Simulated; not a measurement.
All-electron atom: neutral rhenium in [Xe] 4f14 5d5 6s2.

All-electron calculation, scalar-relativistic Kohn-Sham, PW91, spin-polarised, spherical densities, finite nucleus; open shells are filled with parallel spins first (spin-orbit coupling, left out, can overturn this in heavy ions); Fermi nuclear charge, rms radius 5.3698 fm. Program: a radial shooting solver on a logarithmic mesh with Libxc functionals.

Energy parts (eV):
| part | energy |
|---|---|
| total | -454191.57 |
| kinetic | 501716.57 |
| electron-nucleus | -1124119.11 |
| Hartree | 177249.78 |
| exchange-correlation | -9038.81 |

Orbitals (lengths in bohr, moments of r in powers of bohr; r(max) is where P^2 peaks; r(90%) holds 90 % of the orbital's charge):
| orbital | occ. | eigenvalue (eV) | r(max) | <r^4> | <r^2> | r(90%) |
|---|---|---|---|---|---|---|
| 1s down | 1 | -71641.98 | 0.01124 | 5.458e-07 | 0.0004480 | 0.0329 |
| 1s up | 1 | -71641.98 | 0.01124 | 5.458e-07 | 0.0004480 | 0.0329 |
| 2s up | 1 | -12421.98 | 0.06453 | 0.00008168 | 0.006877 | 0.118 |
| 2s down | 1 | -12421.75 | 0.06453 | 0.00008168 | 0.006877 | 0.118 |
| 2p up | 3 | -10843.68 | 0.05302 | 0.00006451 | 0.005707 | 0.111 |
| 2p down | 3 | -10843.50 | 0.05302 | 0.00006451 | 0.005707 | 0.111 |
| 3s up | 1 | -2875.549 | 0.1820 | 0.002992 | 0.04457 | 0.289 |
| 3s down | 1 | -2875.478 | 0.1820 | 0.002992 | 0.04457 | 0.289 |
| 3p up | 3 | -2409.943 | 0.1803 | 0.003231 | 0.04539 | 0.296 |
| 3p down | 3 | -2409.862 | 0.1803 | 0.003230 | 0.04539 | 0.296 |
| 3d up | 5 | -1881.212 | 0.1468 | 0.002493 | 0.03764 | 0.278 |
| 3d down | 5 | -1881.058 | 0.1469 | 0.002493 | 0.03764 | 0.278 |
| 4s up | 1 | -599.7224 | 0.4126 | 0.06960 | 0.2191 | 0.632 |
| 4s down | 1 | -599.5094 | 0.4126 | 0.06959 | 0.2191 | 0.632 |
| 4p up | 3 | -446.9332 | 0.4330 | 0.09285 | 0.2497 | 0.681 |
| 4p down | 3 | -446.7331 | 0.4330 | 0.09276 | 0.2497 | 0.681 |
| 4d up | 5 | -255.0236 | 0.4432 | 0.1351 | 0.2897 | 0.749 |
| 4d down | 5 | -254.7858 | 0.4432 | 0.1345 | 0.2893 | 0.748 |
| 5s up | 1 | -85.7805 | 0.9394 | 2.166 | 1.213 | 1.49 |
| 5s down | 1 | -83.7723 | 0.9349 | 2.100 | 1.195 | 1.48 |
| 5p up | 3 | -47.8631 | 1.064 | 4.287 | 1.668 | 1.77 |
| 5p down | 3 | -45.2428 | 1.056 | 4.166 | 1.641 | 1.76 |
| 4f up | 7 | -42.1251 | 0.4168 | 0.4142 | 0.4232 | 0.960 |
| 4f down | 7 | -41.6638 | 0.4166 | 0.3916 | 0.4152 | 0.949 |
| 6s up | 1 | -6.6228 | 2.516 | 169.1 | 10.21 | 4.44 |
| 5d up | 5 | -6.4498 | 1.427 | 38.24 | 4.337 | 3.01 |
| 6s down | 1 | -4.8567 | 2.659 | 255.5 | 12.25 | 4.92 |
| 5d down | 0 | -3.5000 | 1.417 | 66.17 | 5.222 | 3.36 |

The highest occupied level is 6s down at -4.857 eV. The electron density at the nucleus is 1.649e+06 e/bohr^3 (large components only). The density falls to 0.001 e/bohr^3 at r = 4.68 bohr. The spin density at the nucleus is 0.12 e/bohr^3 (1s -0.07, 2s -1.67, 3s 0.19, 4s 1.79, 5s -21.63, 6s 21.50).

The calculation behind this took 0.29 s of wall time on one thread (processor not recorded).
